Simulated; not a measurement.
The numbers below are computed, except where a source is named.
Task: Lr XLV, 59 electrons, occupied as [Kr] 4d10 4f13. Code: a radial shooting solver on a logarithmic mesh with Libxc functionals. Model: scalar-relativistic Kohn-Sham, PBE, spin-unpolarised, spherical densities, finite nucleus; Fermi nuclear charge, rms radius 5.95 fm (estimated from 0.836 A^(1/3) + 0.57 fm). Some entries of the table are withheld. Estimate them.

orbital  occ.  eigenvalue (eV)  <r> (bohr)
1s          2        -155468.5     0.01143
2s          2        -31781.27     0.04789
2p          6        -25528.02     0.04631
3s          2              (1)      0.1238
3p          6        -7818.106         (2)
3d         10        -6605.025      0.1196
4s          2        -3707.435      0.2618
4p          6        -3142.788      0.2851
4d         10        -2673.284      0.2909
4f         13        -2220.684         (3)
5s          0        -1909.768      0.4835
5p          0        -1687.268      0.5254

Result: 
(1) 3s eigenvalue (eV): -9515.217
(2) 3p <r> (bohr): 0.1307
(3) 4f <r> (bohr): 0.2740

Time and hardware: the calculation behind this took 0.11 s on one thread (processor not recorded).
